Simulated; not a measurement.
Consider the formal exchange of groups at the Si–C bond: `C[SiH](N)[SeH]` + `FC(F)(F)Cl` → `N[SiH](F)[SeH]` + `CC(F)(F)Cl`.

Isolated molecules relaxed with PBE0-D4/def2-TZVP; ΔE leaves out vibrations. CBS: MP2 limit from def2 TZ/QZ plus the TZ coupled-cluster correction, frozen cores. DFT in def2-TZVPP. For Se outer-core shells are correlated without core-valence functions, which leaves a few kJ/mol of doubt a bond. Scalar relativity is left out up to krypton. Each species was taken in one conformer, which may not be the lowest.

`C[SiH](N)[SeH]`:

Cartesian coordinates in Å:
```
C 1.027 -0.841 0.711
Si -0.105 0.414 -0.066
N -1.710 -0.151 0.103
Se 0.204 0.658 -2.321
H 0.906 -1.818 0.237
H 0.820 -0.943 1.781
H 2.069 -0.533 0.597
H 0.182 1.759 0.513
H -1.980 -0.718 0.890
H -2.489 0.347 -0.294
H 1.077 1.826 -2.150
```

`FC(F)(F)Cl`:

```xyz
5

F     1.019   -0.133   -0.876
C     0.023   -0.073   -0.010
F     0.430   -0.580    1.141
F    -0.980   -0.805   -0.464
Cl   -0.492    1.591    0.210
```

`N[SiH](F)[SeH]`:

Z-matrix (Å, degrees):
```
Si
F 1 1.597
Se 1 2.261 2 113.9
N 1 1.695 2 105.7 3 119.9
H 1 1.481 2 105.0 3 -114.3
H 3 1.469 1 92.3 2 71.4
H 4 1.005 1 121.5 2 -160.7
H 4 1.007 1 121.9 2 42.1
```

`CC(F)(F)Cl`:

```xyz
8

C     0.266    0.724   -0.277
C    -0.144   -0.626    0.228
F     0.193   -1.589   -0.646
F     0.474   -0.916    1.384
Cl   -1.900   -0.730    0.505
H    -0.234    0.931   -1.221
H     1.347    0.722   -0.426
H    -0.003    1.486    0.453
```

CCSD(T)/CBS gives -178.1 kJ/mol.

Q: Another level gave -172.8 kJ/mol. Which?
A. HF/def2-TZVPP
B. CCSD/def2-TZVPP
C. ωB97M-V/def2-TZVPP
D. PBE-D4/def2-TZVPP

A: B. CCSD/def2-TZVPP -172.8, PBE-D4 -156.3, HF/def2-TZVPP -177.4, ωB97M-V -167.1 kJ/mol.

Largest T1 diagnostic among the species: 0.011.

From PBE to PBE0 (25 % exact exchange), in def2-TZVPP and without D4, ΔE moves by −3.0 kJ/mol.

CCSD(T)/CBS has its own doubt, a few kJ/mol and more with outer-core shells, so smaller differences from it don't rank the levels.

Wall times of runs on species here (5 to 11 atoms): PBE-D4/def2-TZVPP single point (4 runs), 1.4 to 2.3 s each; PBE0-D4/def2-TZVPP single point (4 runs), 1.3 to 3.1 s each; B97M-V/def2-TZVPP single point (3 runs), 3.1 to 7.5 s each; PBE0-D4/def2-TZVP relaxation (4 runs), 11 to 32 s each; CCSD(T)/def2-TZVPP single point (4 runs), 14 s to 2.7 min each; PBE0-D4/def2-TZVP vibrational analysis (3 runs), 26 to 99 s each. They ran on 2 to 4 threads of Arm Neoverse V2 or Intel Xeon Platinum 8175M (where recorded). Some hosts were shared with other jobs. The program was a development build.
